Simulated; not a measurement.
Steps of a relaxation of CH₆O₂SSi, SMILES `CO[SiH](O)S` with RKS PBE0-D4/def2-TZVP.

```sh
$ dft run in.yaml --threads 4 --pin off --events-out ev --progress --plain --max-ram 10444MiB
```

```yaml
crystal:
  periodic: [false, false, false]
  atoms:
    - {symbol: C, position_ang: [-1.165268, -1.222167, 0.361860]}
    - {symbol: O, position_ang: [0.022614, -0.528879, 0.701399]}
    - {symbol: Si, position_ang: [0.449612, 1.003591, 0.184924]}
    - {symbol: O, position_ang: [2.015288, 1.229324, 0.705969]}
    - {symbol: S, position_ang: [0.145230, 1.154212, -1.953355]}
    - {symbol: H, position_ang: [-2.029186, -0.871840, 0.970685]}
    - {symbol: H, position_ang: [-1.427695, -1.097723, -0.713060]}
    - {symbol: H, position_ang: [-1.016447, -2.301957, 0.567924]}
    - {symbol: H, position_ang: [-0.357254, 2.124721, 0.756283]}
    - {symbol: H, position_ang: [2.574254, 0.432763, 0.663474]}
    - {symbol: H, position_ang: [0.854352, 0.021055, -2.225504]}
basis:
  gaussian: {orbitals: def2-TZVP}
hamiltonian: {xc: pbe0, dispersion: d4}
relax: {f_tol: 0.005, max_steps: 150}
```

Positions (Å) and forces (eV/Å) along the path, 13 of 34 steps:

```xyz
11
step=1 energy=-23935.2580 eV
C    -1.165   -1.222    0.362   -0.391   -0.150   -0.125
O     0.023   -0.529    0.701    0.053    0.846   -0.358
Si    0.450    1.004    0.185    0.393   -0.601    0.293
O     2.015    1.229    0.706   -0.614   -0.760   -0.397
S     0.145    1.154   -1.953    0.351   -0.426    0.363
H    -2.029   -0.872    0.971    0.502   -0.134   -0.287
H    -1.428   -1.098   -0.713    0.187   -0.048    0.562
H    -1.016   -2.302    0.568   -0.002    0.581   -0.093
H    -0.357    2.125    0.756    0.161   -0.292   -0.098
H     2.574    0.433    0.663   -0.387    0.582    0.045
H     0.854    0.021   -2.226   -0.252    0.401    0.094
11
step=4 energy=-23935.3401 eV rejected
C    -1.169   -1.212    0.364    0.018   -0.004   -0.007
O     0.037   -0.538    0.639    0.038    0.007    0.099
Si    0.441    0.971    0.165    0.150   -0.056   -0.056
O     1.978    1.200    0.659   -0.221    0.300    0.008
S     0.154    1.155   -1.941   -0.015    0.048   -0.043
H    -1.979   -0.828    0.989   -0.057    0.010    0.038
H    -1.456   -1.107   -0.685   -0.008    0.001   -0.047
H    -1.024   -2.269    0.590   -0.011   -0.022    0.005
H    -0.372    2.052    0.754   -0.044   -0.007    0.016
H     2.563    0.451    0.711    0.153   -0.274   -0.004
H     0.894    0.068   -2.224   -0.001   -0.002   -0.008
11
step=9 energy=-23935.3441 eV
C    -1.170   -1.211    0.375   -0.006   -0.003   -0.003
O     0.048   -0.553    0.647    0.003   -0.001    0.000
Si    0.445    0.956    0.163   -0.001   -0.002   -0.003
O     1.975    1.203    0.665    0.001    0.009   -0.001
S     0.155    1.167   -1.943    0.002   -0.004    0.003
H    -1.982   -0.796    0.981    0.003    0.000   -0.004
H    -1.442   -1.126   -0.682    0.001   -0.001    0.004
H    -1.051   -2.265    0.627    0.002    0.006    0.000
H    -0.398    2.016    0.754    0.001    0.000    0.000
H     2.562    0.445    0.692   -0.003   -0.008    0.002
H     0.923    0.108   -2.256   -0.004    0.004    0.002
11
step=10 energy=-23935.3442 eV
C    -1.168   -1.212    0.375   -0.001   -0.008    0.008
O     0.054   -0.558    0.642   -0.013   -0.003   -0.005
Si    0.445    0.954    0.161    0.007   -0.010    0.002
O     1.978    1.201    0.657    0.008    0.002   -0.001
S     0.148    1.175   -1.942    0.005   -0.011   -0.002
H    -1.982   -0.779    0.967    0.016   -0.008   -0.013
H    -1.432   -1.146   -0.686    0.001   -0.002    0.011
H    -1.058   -2.262    0.650    0.000    0.025   -0.006
H    -0.399    2.009    0.760   -0.004    0.006    0.003
H     2.559    0.440    0.700   -0.010   -0.002    0.001
H     0.922    0.122   -2.262   -0.007    0.010    0.002
11
step=11 energy=-23935.3443 eV
C    -1.166   -1.212    0.375   -0.003   -0.012    0.010
O     0.057   -0.559    0.641   -0.017   -0.002   -0.005
Si    0.445    0.954    0.160    0.003   -0.010    0.000
O     1.980    1.199    0.651    0.014   -0.009   -0.003
S     0.140    1.179   -1.941    0.009   -0.011   -0.004
H    -1.982   -0.770    0.957    0.021   -0.011   -0.016
H    -1.423   -1.159   -0.688    0.002   -0.001    0.017
H    -1.061   -2.260    0.664    0.000    0.032   -0.008
H    -0.399    2.007    0.762   -0.004    0.005    0.005
H     2.554    0.432    0.708   -0.016    0.008    0.001
H     0.921    0.133   -2.268   -0.007    0.011    0.003
11
step=15 energy=-23935.3456 eV
C    -1.159   -1.215    0.384    0.002    0.001   -0.005
O     0.065   -0.558    0.634   -0.008   -0.008    0.002
Si    0.446    0.953    0.140    0.004    0.009    0.012
O     1.998    1.180    0.588   -0.002    0.000   -0.011
S     0.110    1.192   -1.952   -0.002    0.004   -0.004
H    -1.975   -0.756    0.952    0.005    0.001    0.003
H    -1.414   -1.189   -0.680    0.000    0.000    0.003
H    -1.056   -2.254    0.700    0.002    0.002    0.001
H    -0.395    2.001    0.760   -0.001   -0.007   -0.007
H     2.504    0.393    0.793   -0.004   -0.006    0.006
H     0.941    0.194   -2.299    0.002    0.002    0.000
11
step=17 energy=-23935.3462 eV
C    -1.159   -1.217    0.395   -0.003    0.015   -0.005
O     0.069   -0.562    0.624    0.028   -0.001    0.010
Si    0.446    0.947    0.124   -0.023    0.023   -0.024
O     2.006    1.164    0.548    0.123   -0.195    0.056
S     0.096    1.199   -1.965    0.050   -0.038    0.004
H    -1.966   -0.754    0.972   -0.018    0.008    0.012
H    -1.429   -1.197   -0.664   -0.002    0.001   -0.015
H    -1.055   -2.254    0.715    0.004   -0.026    0.007
H    -0.397    1.991    0.747   -0.009   -0.006    0.016
H     2.474    0.378    0.848   -0.118    0.188   -0.064
H     0.980    0.248   -2.323   -0.032    0.031    0.004
11
step=26 energy=-23935.3513 eV
C    -1.166   -1.221    0.415    0.012    0.018    0.002
O     0.093   -0.602    0.570   -0.009   -0.012    0.002
Si    0.455    0.915    0.079    0.033   -0.024   -0.012
O     2.037    1.109    0.433   -0.048    0.056   -0.058
S     0.103    1.231   -1.994   -0.019    0.020   -0.007
H    -1.931   -0.720    1.017    0.000   -0.004   -0.001
H    -1.483   -1.214   -0.633   -0.003   -0.004    0.002
H    -1.078   -2.255    0.752   -0.004    0.005   -0.002
H    -0.401    1.916    0.757   -0.012   -0.001   -0.021
H     2.407    0.444    1.014    0.053   -0.058    0.066
H     1.030    0.340   -2.389   -0.003    0.004    0.029
11
step=27 energy=-23935.3523 eV
C    -1.169   -1.220    0.418    0.012    0.005   -0.003
O     0.103   -0.621    0.545   -0.024   -0.022   -0.006
Si    0.458    0.902    0.067    0.020   -0.010    0.015
O     2.040    1.101    0.418   -0.002    0.002   -0.006
S     0.110    1.244   -2.002    0.005   -0.007    0.012
H    -1.915   -0.703    1.030    0.004    0.003    0.003
H    -1.505   -1.216   -0.623   -0.001    0.000   -0.006
H    -1.092   -2.252    0.761   -0.002   -0.004    0.004
H    -0.416    1.881    0.755   -0.001    0.014   -0.005
H     2.407    0.469    1.039   -0.008    0.011   -0.004
H     1.045    0.358   -2.388   -0.004    0.006   -0.005
11
step=28 energy=-23935.3524 eV
C    -1.172   -1.221    0.421    0.011    0.010    0.000
O     0.106   -0.631    0.534   -0.027   -0.014   -0.004
Si    0.460    0.894    0.062    0.009   -0.014    0.004
O     2.043    1.094    0.407    0.030   -0.038    0.049
S     0.113    1.250   -2.004    0.007   -0.010    0.003
H    -1.910   -0.696    1.037    0.006    0.000   -0.003
H    -1.518   -1.221   -0.617    0.003    0.002   -0.001
H    -1.100   -2.253    0.768    0.001   -0.002    0.003
H    -0.417    1.869    0.753    0.003    0.007    0.006
H     2.406    0.486    1.057   -0.037    0.052   -0.054
H     1.055    0.374   -2.398   -0.006    0.006   -0.003
11
step=29 energy=-23935.3525 eV
C    -1.172   -1.221    0.420    0.005    0.007    0.001
O     0.105   -0.631    0.537   -0.014   -0.005   -0.004
Si    0.460    0.894    0.063    0.009   -0.007    0.000
O     2.043    1.095    0.408    0.009   -0.019    0.021
S     0.111    1.247   -2.002    0.003   -0.004   -0.001
H    -1.910   -0.696    1.035    0.002   -0.001   -0.004
H    -1.514   -1.220   -0.619    0.002    0.001    0.002
H    -1.101   -2.253    0.768    0.000    0.000    0.001
H    -0.415    1.871    0.753    0.001    0.001    0.005
H     2.406    0.486    1.056   -0.014    0.025   -0.022
H     1.053    0.373   -2.399   -0.004    0.003    0.001
11
step=31 energy=-23935.3526 eV
C    -1.173   -1.222    0.419    0.000   -0.001    0.000
O     0.106   -0.637    0.533    0.004   -0.001    0.000
Si    0.462    0.889    0.063   -0.004    0.005   -0.003
O     2.047    1.090    0.401    0.000   -0.005    0.003
S     0.108    1.250   -2.000    0.000    0.000    0.002
H    -1.912   -0.687    1.025   -0.001    0.000   -0.001
H    -1.512   -1.230   -0.622    0.000    0.000    0.000
H    -1.108   -2.250    0.777    0.000    0.002    0.000
H    -0.410    1.863    0.762    0.000    0.000   -0.001
H     2.408    0.500    1.065    0.001    0.002   -0.001
H     1.049    0.377   -2.401    0.000   -0.001   -0.001
11
step=34 energy=-23935.3527 eV
C    -1.172   -1.222    0.418   -0.001    0.000    0.000
O     0.108   -0.638    0.531    0.000   -0.001    0.000
Si    0.463    0.888    0.064    0.001    0.001   -0.001
O     2.047    1.089    0.400    0.000    0.000    0.001
S     0.107    1.253   -1.998   -0.001    0.000    0.000
H    -1.912   -0.682    1.018    0.000    0.000    0.000
H    -1.509   -1.236   -0.624    0.000    0.000    0.000
H    -1.110   -2.248    0.783    0.000    0.000    0.000
H    -0.410    1.861    0.764    0.000    0.000    0.000
H     2.409    0.501    1.067    0.000    0.000   -0.001
H     1.045    0.377   -2.402    0.000    0.000    0.000
```

Run time 2.1 min (4 threads of an Arm Neoverse V1 on a shared host); peak host memory 0.56 GiB.
